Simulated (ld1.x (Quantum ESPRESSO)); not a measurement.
# Logarithmic derivatives: boron, TM

```
Element                 : boron
Generator               : ld1.x (Quantum ESPRESSO) 7.5
Type                    : norm-conserving Troullier–Martins (Kleinman–Bylander form)
Functional              : PBE
Relativity              : fully relativistic
Frozen core             : [He]
Valence charge          : 3
Reference configuration : 2s2 2p1
Partial waves           : 2s (bound): rc 1.05 bohr; 2p (bound): rc 2.20 bohr; 3d channel at 0.15 Ry: rc 2.00 bohr
Local potential         : all-electron potential smoothed inside 1.00 bohr (lloc = -2)
Core correction         : a·sin(br)/r model core inside 0.85 bohr
```

Open shells are filled in proportion to 2j + 1 (rel_dist='average').

The phase is arctan(r·u′/u) with u = r·R(r), unwrapped; energies in Ry, scanned from -3 to 5 Ry. A pole is an energy at which the radial function vanishes at the test radius. The pseudo phase is shifted by a multiple of π to meet the all-electron one at the reference energy, and phase errors are pseudo minus all-electron; the curves can meet again beyond the range given. Levels narrower than the energy grid can be missing from the lists of poles.

**Question.** For each channel, where are the poles, and over which energies does the pseudopotential scatter like the atom?

**Answer.**

```
channel  radius (bohr)  reference energy (Ry)  poles, all-electron  poles, pseudo  unbroken range about the reference energy with phases within 0.05 rad  phase error 1 Ry above the reference energy (rad)
      s           2.39                  -0.69                 0.20           0.19                                                              below 2.3                                             -0.002
   p1/2           2.39                  -0.27                 0.57           0.58                                                              below 2.1                                             +0.004
   p3/2           2.39                  -0.27                 0.58           0.59                                                              below 2.1                                             +0.004
   d3/2           2.39                   0.15                 3.81           3.82                                                        the whole range                                             +0.000
   d5/2           2.39                   0.15                 3.81           3.82                                                        the whole range                                             +0.000
```

Phases in the p3/2 channel:

```tsv
E (Ry)	all-electron	pseudo
-3.00	1.310	1.310
-2.52	1.280	1.280
-2.04	1.236	1.236
-1.56	1.164	1.165
-1.08	1.013	1.014
-0.60	0.503	0.504
-0.12	-0.981	-0.981
0.36	-1.480	-1.478
0.84	-1.651	-1.646
1.32	-1.768	-1.757
1.80	-1.898	-1.872
2.28	-2.118	-2.047
2.76	-2.680	-2.426
3.24	-3.745	-3.322
3.72	-4.263	-4.068
4.20	-4.459	-4.356
4.68	-4.559	-4.490
```

Cost: the calculation behind this needed 1.1 s of wall time on one thread (processor not recorded).
